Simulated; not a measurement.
Compare A (`NC1O[SiH2][Se]1`) with its isomer B (`O[Si]1([SeH])CN1`).

Isolated molecules relaxed with PBE0-D4/def2-TZVP; ΔE leaves out vibrations. CBS: MP2 limit from def2 TZ/QZ plus the TZ coupled-cluster correction, frozen cores. DFT in def2-TZVPP. B3LYP here is the variant with VWN-RPA as its local correlation; programs differ in this. For Se outer-core shells are correlated without core-valence functions, which leaves a few kJ/mol of doubt a bond. Scalar relativity is left out up to krypton. One conformer a species, not always the lowest.

Q: Which is lower in electronic energy at CCSD(T)/CBS, and by how much? (Estimate.)

A: Computed: B, by 7.1 kcal/mol.

Q: Give E(B) − E(A) in kcal/mol with CCSD(T)/def2-TZVPP, r2SCAN-D4, PBE-D4, B3LYP, PBE0-D4, B3LYP-D4, MP2/def2-TZVPP. (An estimate is asked.)

A: Computed: CCSD(T)/def2-TZVPP -6.2, r2SCAN-D4 -7.6, PBE-D4 -6.0, B3LYP -7.0, PBE0-D4 -6.3, B3LYP-D4 -6.5, MP2/def2-TZVPP -7.0. None reverses the order clearly.

Largest T1 diagnostic: 0.011.

Wall-clock times of runs on species here (10 atoms): PBE-D4/def2-TZVPP single point (2 runs), 2.4 to 2.9 s each; CCSD(T)/def2-TZVPP single point (2 runs), 3.6 to 4.5 min each. They ran on 4 threads of Arm Neoverse V1 or Arm Neoverse V2. The hosts were shared with other jobs. The program was a development build.
